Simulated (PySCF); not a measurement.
Two species compared at the same levels of theory.

First species: C5H6Cl2.
SMILES with atom numbers: `[CH2:1]=[CH:2][C:3](=[CH2:4])[CH:5]([Cl:6])[Cl:7]` (hydrogens: H8, H9 on C1; H10 on C2; H11, H12 on C4; H13 on C5)

Second species: C5H11NO.
Z-matrix (Å and degrees, GFN2-xTB geometry), rows numbered from 1:
```
C 
C   1  1.5234
C   2  1.5298  1  111.86
N   3  1.4441  2  112.10  1    63.54
C   4  1.3538  3  123.16  2  -115.17
C   5  1.5168  4  113.35  3   177.12
O   5  1.2113  4  123.03  3    -3.60
H   1  1.0874  2  110.62  3   179.49
H   1  1.0876  2  110.68  3   -60.30
H   1  1.0871  2  110.30  3    59.23
H   2  1.0911  1  109.74  3  -120.29
H   2  1.0934  1  109.77  3   121.51
H   3  1.0963  2  109.85  1  -174.69
H   3  1.0922  2  110.28  1   -54.57
H   4  1.0076  3  117.19  2    59.02
H   6  1.0857  5  109.18  4   179.19
H   6  1.0880  5  110.21  4   -60.84
H   6  1.0879  5  110.13  4    59.23
```

Levels: wB97X-D/def2-SVPD for dipole moment, HOMO energy, LUMO energy, HOMO–LUMO gap, static isotropic polarisability and electronic spatial extent ⟨r²⟩ about the centre of nuclear charge; TDDFT wB97X-D/def2-SVPD for lowest singlet excitation; TDA wB97X-D/def2-SVPD for lowest triplet excitation (Tamm–Dancoff); GFN2-xTB for rotational constant A and rotational constant C. Geometries: GFN2-xTB. Each species is one conformer at its optimised geometry, gas phase, non-relativistic unless stated. Electronic properties by PySCF.

Dipoles, sizes and rotational constants follow the conformer. The torsions of the flexible species, by atom-mapped SMILES:
- `[CH2:1]=[CH:2][C:3](=[CH2:4])[CH:5]([Cl:6])[Cl:7]`: C1–C2–C3–C4 180°, C2–C3–C5–Cl6 61°
- `[CH3:1][CH2:2][CH2:3][NH:4][C:5]([CH3:6])=[O:7]`: C1–C2–C3–N4 64°, C2–C3–N4–C5 -115°, C3–N4–C5–C6 177°

(1) Which has the higher LUMO energy?

(2) Which has the higher static isotropic polarisability?

(3) Which of the two has the higher dipole moment, and by how much?

(4) Which of the two has the higher HOMO energy, and by how much?

(5) Which of the two has the higher S1 energy, and by how much?

(6) Which of the two has the higher rotational constant A, and by how much?

(7) Which has the higher HOMO–LUMO gap?

(8) Which of the two has the higher ⟨r²⟩, and by how much?

Results:

(1) The second: 2.08 eV against 0.34 eV, a difference of 1.74 eV.

(2) The first: 89.4 au against 72.4 au, a difference of 17.0 au.

(3) The second: 3.86 D against 2.02 D, a difference of 1.84 D.

(4) The first: -9.01 eV against -9.21 eV, a difference of 0.20 eV.

(5) The second: 5.89 eV against 5.72 eV, a difference of 0.17 eV.

(6) The second: 4.666 GHz against 1.874 GHz, a difference of 2.792 GHz.

(7) The second: 11.29 eV against 9.35 eV, a difference of 1.94 eV.

(8) The first: 1059 bohr² against 955 bohr², a difference of 104 bohr².

On the first: In wavenumbers S1 is 46100 cm⁻¹ (1 eV = 8065.54 cm⁻¹). A dipole of 2.02 D is allowed in Cs, and pure rotational transitions are dipole-allowed.

On the second: The principal polarisabilities are 64.4, 69.7 and 83.2 au; their mean is the isotropic value. A dipole of 3.86 D is allowed in C1, and pure rotational transitions are dipole-allowed.

Time and hardware: of two timed runs behind this (TDDFT wB97X-D/def2-SVPD; inputs of 13 to 18 atoms), the shorter took 34 s of wall time and the longer 39 s, on one thread (processor not recorded).
